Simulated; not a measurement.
Nudged elastic band run: CH$_{8}$BFN$_{2}$SSi

Input:

```yaml
crystal:
  periodic: [false, false, false]
  atoms:
    - { symbol: "N", position_ang: [1.317536, -2.232076, 0.750465] }
    - { symbol: C, position_ang: [0.876827, -0.858461, 0.830488] }
    - { symbol: B, position_ang: [0.375327, -0.228568, -0.506337] }
    - { symbol: S, position_ang: [0.577385, -1.183478, -2.042597] }
    - { symbol: Si, position_ang: [-0.491276, 1.59033, -0.530388] }
    - { symbol: "N", position_ang: [-2.011102, 1.550102, 0.314051] }
    - { symbol: F, position_ang: [0.607341, 2.667944, 0.195365] }
    - { symbol: H, position_ang: [0.702012, -2.891071, 0.318587] }
    - { symbol: H, position_ang: [1.83512, -2.597789, 1.523315] }
    - { symbol: H, position_ang: [1.723188, -0.229736, 1.129417] }
    - { symbol: H, position_ang: [0.11978, -0.672453, 1.610578] }
    - { symbol: H, position_ang: [0.017799, -0.326021, -2.944139] }
    - { symbol: H, position_ang: [-0.755498, 2.165536, -1.877608] }
    - { symbol: H, position_ang: [-2.74884, 2.199512, 0.126247] }
    - { symbol: H, position_ang: [-2.1675, 0.995629, 1.131754] }
basis:
  gaussian: { orbitals: "6-31G" }
hamiltonian:
  xc: { name: BHLYP }
neb:
  order_check: false
  images: 7
  f_tol: 0.05
  max_iterations: 10
  final_atoms:
    - { symbol: "N", position_ang: [0.66797324, -1.21949838, 0.86041588] }
    - { symbol: C, position_ang: [1.7762996, -0.59917921, 0.04036994] }
    - { symbol: B, position_ang: [0.33186758, -0.32009266, -0.47585304] }
    - { symbol: S, position_ang: [-0.40560995, -1.19320731, -1.99233919] }
    - { symbol: Si, position_ang: [-0.58336811, 1.34631021, 0.14307583] }
    - { symbol: "N", position_ang: [-2.29802058, 1.39588226, -0.13720725] }
    - { symbol: F, position_ang: [-0.21907813, 1.20424022, 1.83261212] }
    - { symbol: H, position_ang: [0.44753295, -0.77779016, 1.74077436] }
    - { symbol: H, position_ang: [0.57273739, -2.21882198, 0.84708117] }
    - { symbol: H, position_ang: [2.39791976, -1.34408116, -0.43171825] }
    - { symbol: H, position_ang: [2.34807548, 0.12840789, 0.59323671] }
    - { symbol: H, position_ang: [0.6673708, -1.93568982, -2.39930861] }
    - { symbol: H, position_ang: [-0.04513811, 2.69150735, -0.20076895] }
    - { symbol: H, position_ang: [-2.85603216, 2.22181917, -0.05237392] }
    - { symbol: H, position_ang: [-2.82443077, 0.56959359, -0.33879882] }
  initial_path:
    images:
      - { positions_ang: [[1.317536, -2.232076, 0.750465], [0.876827, -0.858461, 0.830488], [0.375327, -0.228568, -0.506337], [0.577385, -1.183478, -2.042597], [-0.491276, 1.59033, -0.530388], [-2.011102, 1.550102, 0.314051], [0.607341, 2.667944, 0.195365], [0.702012, -2.891071, 0.318587], [1.83512, -2.597789, 1.523315], [1.723188, -0.229736, 1.129417], [0.11978, -0.672453, 1.610578], [0.017799, -0.326021, -2.944139], [-0.755498, 2.165536, -1.877608], [-2.74884, 2.199512, 0.126247], [-2.1675, 0.995629, 1.131754]] }
      - { positions_ang: [[1.16431796, -2.24995608, 0.68541831], [0.83109744, -0.85303271, 0.79395497], [0.37979316, -0.18673336, -0.55562226], [0.84420181, -0.94404973, -2.05657338], [-0.65018001, 1.46661195, -0.61367763], [-1.88945337, 1.61229095, 0.42125112], [0.26420025, 2.59491484, -0.34008391], [0.44753222, -2.7989739, 0.3178602], [1.60881437, -2.63281403, 1.48887523], [1.715934, -0.30918746, 1.11590559], [0.07125089, -0.64302625, 1.57479873], [0.60886022, -0.03574114, -2.62946011], [-1.1490955, 1.71048074, -1.7444973], [-2.47974888, 1.89948359, 0.44838998], [-1.78942555, 1.3191326, 1.12265844]] }
      - { positions_ang: [[1.01109991, -2.26783617, 0.62037163], [0.78536787, -0.84760443, 0.75742193], [0.38425932, -0.14489871, -0.60490751], [1.11101863, -0.70462145, -2.07054975], [-0.80908402, 1.3428939, -0.69696725], [-1.76780474, 1.67447989, 0.52845123], [-0.0789405, 2.52188568, -0.87553281], [0.19305243, -2.70687681, 0.31713341], [1.38250874, -2.66783905, 1.45443546], [1.70868, -0.38863892, 1.10239418], [0.02272179, -0.61359949, 1.53901947], [1.19992143, 0.25453871, -2.31478122], [-1.542693, 1.25542549, -1.6113866], [-2.21065776, 1.59945518, 0.77053296], [-1.41135111, 1.64263619, 1.11356288]] }
      - { positions_ang: [[0.85788187, -2.28571625, 0.55532494], [0.73963831, -0.84217614, 0.7208889], [0.38872548, -0.10306407, -0.65419277], [1.37783544, -0.46519318, -2.08452613], [-0.96798803, 1.21917584, -0.78025688], [-1.64615611, 1.73666884, 0.63565135], [-0.42208124, 2.44885652, -1.41098172], [-0.06142735, -2.61477971, 0.31640661], [1.15620312, -2.70286408, 1.41999569], [1.701426, -0.46809038, 1.08888277], [-0.02580732, -0.58417274, 1.5032402], [1.79098265, 0.54481857, -2.00010232], [-1.9362905, 0.80037023, -1.47827591], [-1.94156664, 1.29942676, 1.09267594], [-1.03327666, 1.96613979, 1.10446732]] }
      - { positions_ang: [[0.70466382, -2.30359633, 0.49027826], [0.69390874, -0.83674786, 0.68435587], [0.39319164, -0.06122942, -0.70347803], [1.64465225, -0.2257649, -2.09850251], [-1.12689204, 1.09545779, -0.8635465], [-1.52450749, 1.79885778, 0.74285147], [-0.76522199, 2.37582735, -1.94643062], [-0.31590713, -2.52268262, 0.31567981], [0.92989749, -2.73788911, 1.38555592], [1.69417199, -0.54754184, 1.07537136], [-0.07433643, -0.55474598, 1.46746093], [2.38204386, 0.83509842, -1.68542343], [-2.329888, 0.34531498, -1.34516521], [-1.67247552, 0.99939835, 1.41481892], [-0.65520221, 2.28964338, 1.09537176]] }
      - { positions_ang: [[0.69549118, -2.03257184, 0.58281266], [0.96450646, -0.7773557, 0.52335939], [0.37786063, -0.12594523, -0.64657178], [1.1320867, -0.46762551, -2.07196168], [-0.99101106, 1.1581709, -0.61189092], [-1.71788576, 1.6981139, 0.52283679], [-0.62868603, 2.08293057, -1.00166994], [-0.12504711, -2.08645951, 0.67195345], [0.84060746, -2.60812233, 1.25093723], [1.87010894, -0.74667667, 0.69859896], [0.53126655, -0.38395751, 1.24890488], [1.9533756, 0.14240136, -1.86389473], [-1.75870053, 0.93186307, -1.05906614], [-1.96836468, 1.30500356, 1.04802071], [-1.19750935, 1.85963093, 0.73682911]] }
      - { positions_ang: [[0.68631853, -1.76154735, 0.67534707], [1.23510417, -0.71796353, 0.3623629], [0.36252961, -0.19066104, -0.58966553], [0.61952115, -0.70948611, -2.04542085], [-0.85513008, 1.220884, -0.36023533], [-1.91126403, 1.59737002, 0.30282211], [-0.49215006, 1.79003379, -0.05690925], [0.06581291, -1.65023639, 1.02822709], [0.75131744, -2.47835554, 1.11631855], [2.04604588, -0.9458115, 0.32182656], [1.13686953, -0.21316905, 1.03034882], [1.52470733, -0.5502957, -2.04236602], [-1.18751305, 1.51841116, -0.77296708], [-2.26425384, 1.61060876, 0.6812225], [-1.73981649, 1.42961848, 0.37828647]] }
      - { positions_ang: [[0.67714589, -1.49052287, 0.76788148], [1.50570189, -0.65857137, 0.20136642], [0.3471986, -0.25537685, -0.53275928], [0.1069556, -0.95134671, -2.01888002], [-0.71924909, 1.28359711, -0.10857975], [-2.1046423, 1.49662614, 0.08280743], [-0.3556141, 1.497137, 0.88785143], [0.25667293, -1.21401328, 1.38450073], [0.66202741, -2.34858876, 0.98169986], [2.22198282, -1.14494633, -0.05494585], [1.74247251, -0.04238058, 0.81179276], [1.09603907, -1.24299276, -2.22083732], [-0.61632558, 2.10495925, -0.48686801], [-2.560143, 1.91621397, 0.31442429], [-2.28212363, 0.99960603, 0.01974383]] }
      - { positions_ang: [[0.66797324, -1.21949838, 0.86041588], [1.7762996, -0.59917921, 0.04036994], [0.33186758, -0.32009266, -0.47585304], [-0.40560995, -1.19320731, -1.99233919], [-0.58336811, 1.34631021, 0.14307583], [-2.29802058, 1.39588226, -0.13720725], [-0.21907813, 1.20424022, 1.83261212], [0.44753295, -0.77779016, 1.74077436], [0.57273739, -2.21882198, 0.84708117], [2.39791976, -1.34408116, -0.43171825], [2.34807548, 0.12840789, 0.59323671], [0.6673708, -1.93568982, -2.39930861], [-0.04513811, 2.69150735, -0.20076895], [-2.85603216, 2.22181917, -0.05237392], [-2.82443077, 0.56959359, -0.33879882]] }
```

Command:

```bash
$ dft run input.yaml --threads 1 --pin off --max-ram 2048MiB --backend cpu --events-out ev --progress --plain --runs-dir out
```

Output, in part (warnings, iteration lines):

```
NEB end point (image 0): max|allowed force component| = 7.814e-3 eV/Å (the criterion of neb.relax_end_points is 1.000e-2)
WARN: NEB end point (image 8): max|allowed force component| = 1.523e-1 eV/Å (the criterion of neb.relax_end_points is 1.000e-2). That is over neb.f_tol: it is no minimum, so the barrier can be far off. Relax it first
NEB iter   1: max|band force component| = 7.483e2 eV/Å  barrier→ = 363.4623 eV  barrier← = 363.9031 eV  Δτ_max = 0.2000 Å  (236 SCF iters)
NEB iter   2: max|band force component| = 2.067e2 eV/Å  barrier→ = 117.7172 eV  barrier← = 118.1579 eV  Δτ_max = 0.2000 Å  (213 SCF iters)
NEB iter   3: max|band force component| = 8.463e1 eV/Å  barrier→ = 55.1191 eV  barrier← = 55.5598 eV  Δτ_max = 0.2000 Å  (207 SCF iters)
NEB iter   4: max|band force component| = 6.007e1 eV/Å  barrier→ = 34.7589 eV  barrier← = 35.1997 eV  Δτ_max = 0.2000 Å  (208 SCF iters)
NEB iter   5: max|band force component| = 3.817e1 eV/Å  barrier→ = 19.5717 eV  barrier← = 20.0125 eV  Δτ_max = 0.2000 Å  (204 SCF iters)
NEB iter   6: max|band force component| = 2.490e1 eV/Å  barrier→ = 11.8117 eV  barrier← = 12.2525 eV  Δτ_max = 0.2000 Å  (197 SCF iters)
NEB iter   7: max|band force component| = 1.543e1 eV/Å  barrier→ = 7.6186 eV  barrier← = 8.0594 eV  Δτ_max = 0.2000 Å  (198 SCF iters)
NEB iter   8: max|band force component| = 7.304e0 eV/Å  barrier→ = 4.8701 eV  barrier← = 5.3109 eV  Δτ_max = 0.2000 Å  (200 SCF iters)
NEB iter   9: max|band force component| = 4.217e0 eV/Å  barrier→ = 3.4451 eV  barrier← = 3.8859 eV  Δτ_max = 0.2000 Å  (194 SCF iters)
NEB iter  10: max|band force component| = 2.944e0 eV/Å  barrier→ = 2.2821 eV  barrier← = 2.7229 eV  Δτ_max = 0.2000 Å  (190 SCF iters)
Error: NEB band did not converge after 10 iterations: max|band force component| = 2.94e0 eV/Å (threshold 5.0e-2); raise `neb.max_iterations` in a new run, which can start from the last band evaluated (`neb.initial_path`, with `crystal.atoms` and `neb.final_atoms` set to its first and last images), …
```

It did not converge within its limit. The band didn't meet its force threshold, so its energies are provisional: the largest band force was still 2.94 eV/Å, and over the last iterations the top moved between 2.28 and 4.87 eV. Neighbouring images lie up to 2.6 Å apart, so the band is torn or far too coarse. The end points aren't both relaxed to the band's threshold either. Inner images lie below an end point, which means an intermediate or an end that isn't the lowest structure nearby. Limits of this set-up: no polarisation functions.

Final band (atoms are numbered from 1 in the order of the input):

```csv
image,path coordinate (Å),energy (eV),N1–B3 (Å),dihedral C2–B3–S4–H12 (°)
0,0.00,0.00,2.55,179
1,2.51,0.04,2.54,-179
2,5.03,0.14,2.52,-175
3,7.54,0.13,2.32,173
4,10.10,0.00,2.04,-10
5,12.67,-0.03,1.67,-22
6,15.23,2.28,1.55,-50
7,17.49,-0.28,1.65,-20
8,19.75,-0.44,1.65,-3
```

Time of the run: 18 min on 1 thread of Intel(R) Xeon(R) Processor @ 2.50GHz (Skylake/Cascade Lake) (shared host), peak memory 0.28 GiB.
